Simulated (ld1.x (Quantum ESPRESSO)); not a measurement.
**plutonium (Pu): TM pseudisation with PBE, scalar-relativistic reference atom.**

Input for ld1.x (Quantum ESPRESSO) 7.5:

```
&input
   title='Pu', zed=94., rel=1, dft='PBE', iswitch=3,
   config='[Rn] 5f5 6d1 7s2 7p0',
   nld=4, rlderiv=3.25, eminld=-6.0, emaxld=5.0, deld=0.02
 /
 &inputp
   pseudotype=2, tm=.true., lloc=-2, rcloc=1.60,
   nlcc=.false.,
   file_pseudopw='Pu.UPF', file_wfcaegen='ae.wfc', file_wfcncgen='nc.wfc', file_beta='beta', file_chi='chi'
 /
4
6S  1  0   2.00   0.00  1.95  1.95  0.0
6P  2  1   6.00   0.00  1.70  1.70  0.0
6D  3  2   1.00   0.00  3.00  3.00  0.0
5F  4  3   5.00   0.00  1.70  1.70  0.0
 &test
   configts(1)='5f5 6s2 6p6 6d1 7s2 7p0'
 /
```

Command:

```bash
ld1.x < Pu.in > Pu.out
```

The program printed (shortened: banner, matrices, multipoles, cross overlaps and the repeated all-electron block are left out):

```
Program LD1 v.7.5
     --------------------------- All-electron run ----------------------------

     Pu
     scalar relativistic calculation

     atomic number is 94.00
     dft =PBE   lsd =0 sic =0 latt =0  beta=0.20 tr2=1.0E-14
     Exchange-correlation= PBE
                           (   1   4   3   4   0   0   0)
     mesh =1293 r(mesh) = 100.15362 a.u. xmin = -7.00 dx = 0.01250
     1 Ry =  13.60569312 eV, c = 137.03599908

     n l     nl                  e(Ry)          e(Ha)          e(eV)
     1 0     1S 1( 2.00)     -8997.3022     -4498.6511   -122414.5327
     2 0     2S 1( 2.00)     -1696.3150      -848.1575    -23079.5411
     2 1     2P 1( 6.00)     -1397.0969      -698.5484    -19008.4714
     3 0     3S 1( 2.00)      -431.4246      -215.7123     -5869.8302
     3 1     3P 1( 6.00)      -348.8629      -174.4314     -4746.5216
     4 0     4S 1( 2.00)      -111.4805       -55.7402     -1516.7691
     4 1     4P 1( 6.00)       -84.5555       -42.2778     -1150.4367
     3 2     3D 1(10.00)      -279.9509      -139.9755     -3808.9263
     5 0     5S 1( 2.00)       -25.1269       -12.5635      -341.8693
     5 1     5P 1( 6.00)       -16.7157        -8.3579      -227.4288
     4 2     4D 1(10.00)       -58.3861       -29.1930      -794.3833
     6 0     6S 1( 2.00)        -3.8223        -1.9112       -52.0051
     5 2     5D 1(10.00)        -8.0999        -4.0499      -110.2044
     4 3     4F 1(14.00)       -30.9474       -15.4737      -421.0606
     6 1     6P 1( 6.00)        -1.8143        -0.9072       -24.6854
     5 3     5F 1( 5.00)        -0.3787        -0.1894        -5.1528
     6 2     6D 1( 1.00)        -0.1607        -0.0803        -2.1861
     7 0     7S 1( 2.00)        -0.3216        -0.1608        -4.3755
     7 1     7P 1( 0.00)        -0.0828        -0.0414        -1.1270

     final scf error:  1.6E-15 reached in  34 iterations

     Etot =  -59141.971312 Ry,  -29570.985656 Ha, -804667.512355 eV

     Ekin =   70328.837572 Ry,   35164.418786 Ha,  956872.581708 eV
     Encl = -150409.448987 Ry,  -75204.724494 Ha,-2046424.805719 eV
     Eh   =   21919.896836 Ry,   10959.948418 Ha,  298235.389635 eV
     Exc  =    -981.256733 Ry,    -490.628366 Ha,  -13350.677979 eV

     normalization and overlap integrals

     s(1S/1S) =  1.000000  <r> =   0.0132  <r2> =    0.0002  r(max) =   0.0078
     s(2S/2S) =  1.000000  <r> =   0.0554  <r2> =    0.0037  r(max) =   0.0465
     s(2P/2P) =  1.000000  <r> =   0.0520  <r2> =    0.0033  r(max) =   0.0400
     s(3S/3S) =  1.000000  <r> =   0.1431  <r2> =    0.0235  r(max) =   0.1329
     s(3P/3P) =  1.000000  <r> =   0.1479  <r2> =    0.0254  r(max) =   0.1362
     s(4S/4S) =  1.000000  <r> =   0.3091  <r2> =    0.1078  r(max) =   0.2957
     s(4P/4P) =  1.000000  <r> =   0.3340  <r2> =    0.1266  r(max) =   0.3148
     s(3D/3D) =  1.000000  <r> =   0.1347  <r2> =    0.0212  r(max) =   0.1115
     s(5S/5S) =  1.000000  <r> =   0.6388  <r2> =    0.4559  r(max) =   0.6106
     s(5P/5P) =  1.000000  <r> =   0.7204  <r2> =    0.5822  r(max) =   0.6748
     s(4D/4D) =  1.000000  <r> =   0.3462  <r2> =    0.1378  r(max) =   0.3188
     s(6S/6S) =  1.000000  <r> =   1.4032  <r2> =    2.1994  r(max) =   1.2927
     s(5D/5D) =  1.000000  <r> =   0.8412  <r2> =    0.8033  r(max) =   0.7647
     s(4F/4F) =  1.000000  <r> =   0.3404  <r2> =    0.1353  r(max) =   0.2744
     s(6P/6P) =  1.000000  <r> =   1.7453  <r2> =    3.4325  r(max) =   1.5399
     s(5F/5F) =  1.000000  <r> =   1.3406  <r2> =    2.2459  r(max) =   0.9819
     s(6D/6D) =  1.000000  <r> =   3.2276  <r2> =   12.6630  r(max) =   2.3261
     s(7S/7S) =  1.000000  <r> =   3.9388  <r2> =   17.5808  r(max) =   3.3425
     s(7P/7P) =  1.000000  <r> =   6.0471  <r2> =   42.1976  r(max) =   4.8632

     ------------------------ End of All-electron run ------------------------

     --------------------- Generating NC pseudopotential ---------------------

      Generating local potential from pseudized AE potential:
      Matching radius rcloc =   1.6000
      Enforcing V''(0)=0 (lloc=-2)

      Local pseudo, rcloc= 1.619 Estimated cut-off energy=    12.12 Ry

      Wfc   6S  rcut= 1.928  Using Troullier-Martins method

      Wfc   6P  rcut= 1.702  Using Troullier-Martins method

      Wfc   6D  rcut= 3.024  Using Troullier-Martins method

      Wfc   5F  rcut= 1.702  Using Troullier-Martins method

     ------------------- End of pseudopotential generation -------------------

     Computing logarithmic derivative in   3.23968

       Warning: n=3, l=1 expected 1 nodes, found 0
       Setting wfc to zero for this iteration
       (This warning will only be printed once per wavefunction)

     Computing logarithmic derivative in   3.23968
     Computing the partial wave expansion
     R is outside the sphere for l=    0 j= 0.00
     R is outside the sphere for l=    1 j= 0.00
     R is outside the sphere for l=    2 j= 0.00
     R is outside the sphere for l=    3 j= 0.00

     ---------------------- Testing the pseudopotential ----------------------

     Pu
     scalar relativistic calculation

     atomic number is 94.00   valence charge is 16.00
     dft =PBE   lsd =0 sic =0 latt =0  beta=0.20 tr2=1.0E-14
     mesh =1293 r(mesh) = 100.15362 xmin = -7.00 dx = 0.01250

     n l     nl             e AE (Ry)        e PS (Ry)    De AE-PS (Ry)
     4 3     5F   1( 5.00)       -0.37873       -0.37872       -0.00000
     1 0     6S   1( 2.00)       -3.82231       -3.82231        0.00000
     2 1     6P   1( 6.00)       -1.81435       -1.81436        0.00002
     3 2     6D   1( 1.00)       -0.16067       -0.16067       -0.00000
     2 0     7S   1( 2.00)       -0.32159       -0.35254        0.03094  !
     3 1     7P   1( 0.00)       -0.08283       -0.08283        0.00000

     eps = 7.6E-15  iter = 20

     Etot =  -59141.971312 Ry,  -29570.985656 Ha, -804667.512355 eV
     Etotps =  -142.576831 Ry,     -71.288416 Ha,   -1939.856612 eV

     Ekin =      79.353123 Ry,      39.676562 Ha,    1079.654245 eV
     Encl =    -317.094993 Ry,    -158.547496 Ha,   -4314.297162 eV
     Ehrt =     126.006650 Ry,      63.003325 Ha,    1714.407818 eV
     Ecxc =     -15.697884 Ry,      -7.848942 Ha,    -213.580589 eV
     Epseu=     -15.143729 Ry,      -7.571864 Ha,    -206.040924 eV

     ---------------------- End of pseudopotential test ----------------------
```

Generation and configuration tests took about 2.5 s on one core of a shared server CPU.

Transferability test of the new file with ld1.x, input:

```
&input
   title='Pu', zed=94., rel=1, dft='PBE', iswitch=2,
   config='[Rn] 5f5 6d1 7s2 7p0'
 /
 &test
   file_pseudo='Pu.UPF', nconf=8,
   configts(1)='5f5 6s2 6p6 6d1 7s2 7p0',
   configts(2)='5f6 6s2 6p6 6d0 7s2 7p0',
   configts(3)='5f6 6s2 6p6 6d0 7s1 7p0',
   configts(4)='5f6 6s2 6p6 6d0 7s0 7p0',
   configts(5)='5f7 6s2 6p6 6d0 7s0 7p0',
   configts(6)='5f6 6s1 6p6 6d0 7s2 7p0',
   configts(7)='5f6 6s2 6p6 6d0 7s1 7p1',
   configts(8)='5f6 6s2 6p5 6d0 7s2 7p0'
 /
```

```bash
ld1.x < Pu.test.in > Pu.test.out
```

Pseudopotential blocks of its output, shortened (energy terms left out; the distinct warnings before each block abridged to one line each):

```
     Warning: n=3, l=1 expected 1 nodes, found 0
     ---------------------- Testing the pseudopotential ----------------------

     n l     nl             e AE (Ry)        e PS (Ry)    De AE-PS (Ry)
     4 3     5F   1( 5.00)       -0.37873       -0.37872       -0.00000
     1 0     6S   1( 2.00)       -3.82231       -3.82231        0.00000
     2 1     6P   1( 6.00)       -1.81435       -1.81436        0.00002
     3 2     6D   1( 1.00)       -0.16067       -0.16067       -0.00000
     2 0     7S   1( 2.00)       -0.32159       -0.35254        0.03094  !
     3 1     7P   1( 0.00)       -0.08283       -0.08283        0.00000

     eps = 7.8E-15  iter = 20

     Etot =  -59141.971312 Ry,  -29570.985656 Ha, -804667.512355 eV
     Etotps =  -142.576831 Ry,     -71.288416 Ha,   -1939.856612 eV

     ---------------------- End of pseudopotential test ----------------------

          ---------------------- Testing the pseudopotential ----------------------

     n l     nl             e AE (Ry)        e PS (Ry)    De AE-PS (Ry)
     4 3     5F   1( 6.00)       -0.14494       -0.15565        0.01072  !
     1 0     6S   1( 2.00)       -3.60249       -3.60836        0.00587  !
     2 1     6P   1( 6.00)       -1.64495       -1.65529        0.01034  !
     3 2     6D   1( 0.00)       -0.09671       -0.10190        0.00519  !
     2 0     7S   1( 2.00)       -0.28310       -0.30599        0.02289  !
     3 1     7P   1( 0.00)       -0.07073       -0.07073        0.00000

     eps = 7.5E-15  iter = 21

     Etot =  -59142.105551 Ry,  -29571.052776 Ha, -804669.338779 eV
     Etotps =  -142.711165 Ry,     -71.355582 Ha,   -1941.684310 eV
     dEtot_ae =      -0.134240 Ry
     dEtot_ps =      -0.134333 Ry,   Delta E=       0.000094 Ry

     ---------------------- End of pseudopotential test ----------------------

          ---------------------- Testing the pseudopotential ----------------------

     n l     nl             e AE (Ry)        e PS (Ry)    De AE-PS (Ry)
     4 3     5F   1( 6.00)       -0.59616       -0.62696        0.03080  !
     1 0     6S   1( 2.00)       -4.05861       -4.08379        0.02518  !
     2 1     6P   1( 6.00)       -2.10159       -2.12956        0.02797  !
     3 2     6D   1( 0.00)       -0.50007       -0.51807        0.01800  !
     2 0     7S   1( 1.00)       -0.65609       -0.69578        0.03970  !
     3 1     7P   1( 0.00)       -0.37251       -0.37251        0.00000

     eps = 7.6E-15  iter = 13

     Etot =  -59141.640527 Ry,  -29570.820263 Ha, -804663.011794 eV
     Etotps =  -142.214786 Ry,     -71.107393 Ha,   -1934.930735 eV
     dEtot_ae =       0.330785 Ry
     dEtot_ps =       0.362045 Ry,   Delta E=      -0.031260 Ry

     ---------------------- End of pseudopotential test ----------------------

          ---------------------- Testing the pseudopotential ----------------------

     n l     nl             e AE (Ry)        e PS (Ry)    De AE-PS (Ry)
     4 3     5F   1( 6.00)       -1.11818       -1.17679        0.05860  !
     1 0     6S   1( 2.00)       -4.58732       -4.63862        0.05131  !
     2 1     6P   1( 6.00)       -2.62665       -2.67653        0.04988  !
     3 2     6D   1( 0.00)       -0.96608       -1.00015        0.03407  !
     2 0     7S   1( 0.00)       -1.07276       -1.13528        0.06252  !
     3 1     7P   1( 0.00)       -0.71379       -0.21414       -0.49965  !

     eps = 8.6E-15  iter = 12

     Etot =  -59140.779090 Ry,  -29570.389545 Ha, -804651.291353 eV
     Etotps =  -141.302366 Ry,     -70.651183 Ha,   -1922.516635 eV
     dEtot_ae =       1.192222 Ry
     dEtot_ps =       1.274465 Ry,   Delta E=      -0.082243 Ry

     ---------------------- End of pseudopotential test ----------------------

          ---------------------- Testing the pseudopotential ----------------------

     n l     nl             e AE (Ry)        e PS (Ry)    De AE-PS (Ry)
     4 3     5F   1( 7.00)       -0.33486       -0.37107        0.03621  !
     1 0     6S   1( 2.00)       -3.79463       -3.82423        0.02960  !
     2 1     6P   1( 6.00)       -1.88259       -1.91652        0.03393  !
     3 2     6D   1( 0.00)       -0.38690       -0.40802        0.02111  !
     2 0     7S   1( 0.00)       -0.57419       -0.60863        0.03444  !
     3 1     7P   1( 0.00)       -0.32325       -0.32325        0.00000

     eps = 3.7E-15  iter = 17

     Etot =  -59141.487251 Ry,  -29570.743626 Ha, -804660.926381 eV
     Etotps =  -142.057130 Ry,     -71.028565 Ha,   -1932.785721 eV
     dEtot_ae =       0.484060 Ry
     dEtot_ps =       0.519701 Ry,   Delta E=      -0.035641 Ry

     ---------------------- End of pseudopotential test ----------------------

          ---------------------- Testing the pseudopotential ----------------------

     n l     nl             e AE (Ry)        e PS (Ry)    De AE-PS (Ry)
     4 3     5F   1( 6.00)       -0.92015       -0.92198        0.00183
     1 0     6S   1( 1.00)       -4.38218       -4.37840       -0.00378
     2 1     6P   1( 6.00)       -2.37353       -2.37630        0.00277
     3 2     6D   1( 0.00)       -0.65070       -0.65468        0.00399
     2 0     7S   1( 2.00)       -0.75471       -0.79647        0.04177  !
     3 1     7P   1( 0.00)       -0.42737       -0.42737        0.00000

     eps = 9.5E-16  iter = 17

     Etot =  -59138.130873 Ry,  -29569.065437 Ha, -804615.260529 eV
     Etotps =  -138.729396 Ry,     -69.364698 Ha,   -1887.509585 eV
     dEtot_ae =       3.840438 Ry
     dEtot_ps =       3.847436 Ry,   Delta E=      -0.006997 Ry

     ---------------------- End of pseudopotential test ----------------------

          BEWARE! Errors in PS-KS equations
     ---------------------- Testing the pseudopotential ----------------------

     n l     nl             e AE (Ry)        e PS (Ry)    De AE-PS (Ry)
     4 3     5F   1( 6.00)       -0.25574       -0.62696        0.37122  !
     1 0     6S   1( 2.00)       -3.71717       -4.08379        0.36662  !
     2 1     6P   1( 6.00)       -1.75943       -2.12956        0.37012  !
     3 2     6D   1( 0.00)       -0.17975       -0.23368        0.05393  !
     2 0     7S   1( 1.00)       -0.35228       -0.69578        0.34350  !
     3 1     7P   1( 1.00)       -0.12280       -0.12280        0.00000

     eps = 8.3E-15  iter = 29

     Etot =  -59141.884767 Ry,  -29570.942383 Ha, -804666.334855 eV
     Etotps =  -142.337585 Ry,     -71.168793 Ha,   -1936.601508 eV
     dEtot_ae =       0.086545 Ry
     dEtot_ps =       0.239246 Ry,   Delta E=      -0.152701 Ry

     ---------------------- End of pseudopotential test ----------------------

          ---------------------- Testing the pseudopotential ----------------------

     n l     nl             e AE (Ry)        e PS (Ry)    De AE-PS (Ry)
     4 3     5F   1( 6.00)       -0.85513       -0.85804        0.00291
     1 0     6S   1( 2.00)       -4.32525       -4.32444       -0.00080
     2 1     6P   1( 5.00)       -2.33324       -2.34327        0.01003  !
     3 2     6D   1( 0.00)       -0.63794       -0.64697        0.00904  !
     2 0     7S   1( 2.00)       -0.75151       -0.79068        0.03917  !
     3 1     7P   1( 0.00)       -0.42688       -0.42688        0.00000

     eps = 3.4E-15  iter = 16

     Etot =  -59140.129965 Ry,  -29570.064982 Ha, -804642.459557 eV
     Etotps =  -140.720990 Ry,     -70.360495 Ha,   -1914.606609 eV
     dEtot_ae =       1.841347 Ry
     dEtot_ps =       1.855841 Ry,   Delta E=      -0.014494 Ry

     ---------------------- End of pseudopotential test ----------------------
```
